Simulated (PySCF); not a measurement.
Isomers of C4H7NSi. Computed with PySCF 2.14.0, PBE0-D3(BJ)/def2-SVP geometry optimisation, gas phase. Energies are electronic, without zero-point or thermal terms, for one conformer each. No frequencies were run at this level. Point groups hold within 0.08 Å.

Question: Order them by energy at this level, lowest first, and give relative energies in kcal/mol.
A. `[SiH3]/N=C1/C=CC1`
B. `CC#C/C=N\[SiH3]`
C. `C[Si@@H]1C[C@H]1C#N`
D. `c1cccn1[SiH3]`
E. `[CH:1]#[C:2][CH2:3][SiH2:4][N:5]=[CH2:6]` with C2–C3–Si4–N5 -66°, C3–Si4–N5–C6 113°

Answer: D (0.0), C (28.7), A (42.1), B (54.7), E (57.7).

As drawn, the lowest has an aromatic ring, which the highest lacks; the highest has a C≡C bond, a C=N bond and an Si–C bond, which the lowest lacks.

```csv
SMILES,E (Eh),E rel (kcal/mol),dipole (D),point group,"A, B, C (MHz)"
[SiH3]n1cccc1,-500.27476,0.0,1.41,–,"8281, 2075, 1693"
C[Si@@H]1C[C@H]1C#N,-500.22900,28.7,5.49,C1,"7314, 1588, 1475"
[SiH3]/N=C1/C=CC1,-500.20764,42.1,2.45,Cs,"9537, 1608, 1411"
CC#C/C=N\[SiH3],-500.18754,54.7,3.19,–,"6213, 1306, 1101"
C#CC[SiH2]N=C,-500.18277,57.7,0.93,C1,"4187, 2022, 1497"
```

Question: How do the relative energies change in single points at PBE0/pcSseg-1 (no added dispersion term) on the same geometries?

Answer: 
| SMILES | PBE0-D3(BJ)/def2-SVP (kcal/mol) | PBE0/pcSseg-1 (kcal/mol) | shift |
| --- | --- | --- | --- |
| [SiH3]n1cccc1 | 0.0 | 0.0 | 0.0 |
| C[Si@@H]1C[C@H]1C#N | 28.7 | 24.4 | -4.3 |
| [SiH3]/N=C1/C=CC1 | 42.1 | 40.1 | -2.0 |
| CC#C/C=N\[SiH3] | 54.7 | 50.8 | -3.9 |
| C#CC[SiH2]N=C | 57.7 | 53.0 | -4.7 |

Each column counts from its own lowest isomer. The order is unchanged; the largest shift is 4.7 kcal/mol.

Wall times with 13 atoms in the input: PBE0/pcSseg-1 NMR shielding (5 runs), 9.1 to 16 s each; PBE0-D3(BJ)/def2-SVP geometry optimisation (5 runs), 42 to 63 s each. They ran on one thread of various Arm Neoverse and Intel Xeon processors (where recorded). The times give a sense of scale, and aren't a controlled comparison. Some hosts were shared, so the times are rough.
